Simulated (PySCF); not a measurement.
# Radial density of Db(65+) (dubnium, charge +65)

UHF, [Kr] 4d4, high-spin 5D determinant. Calculation: PySCF 2.14, in an uncontracted even-tempered set (17 s from 11 bohr⁻², ratio 2.5; 14 p from 14 bohr⁻², ratio 2.5; 8 d from 14 bohr⁻², ratio 2.5; 4 f from 61 bohr⁻², ratio 2.7; 3 g from 91 bohr⁻², ratio 2.7); the spin-free X2C one-electron Hamiltonian (Gaussian nucleus).

```
r (bohr)  4πr²ρ (e/bohr)  4πr²(ρα − ρβ)
 0.00965           150.4         0.0086
  0.0162           142.1         0.1103
  0.0273           203.1         0.9428
  0.0459           186.5         4.8595
  0.0772           176.0         8.8861
   0.130           147.7        -0.0153
   0.218           75.38        18.3801
   0.367           21.02         7.1208
   0.618          0.1655         0.0790
```

Densities and radii are taken from the X2C orbitals without a picture-change correction, which distorts them close to the nucleus.

Spin-orbit coupling is strong in this species (close to jj coupling), so the high-spin LS determinant is a model state, not a physical level.

Where is the radial spin density 4πr²(ρα − ρβ) most negative, and why is it negative at all?

Around r = 0.130 bohr, down to -0.0153 e/bohr: exchange with the open shell polarises the paired shells in an unrestricted calculation.
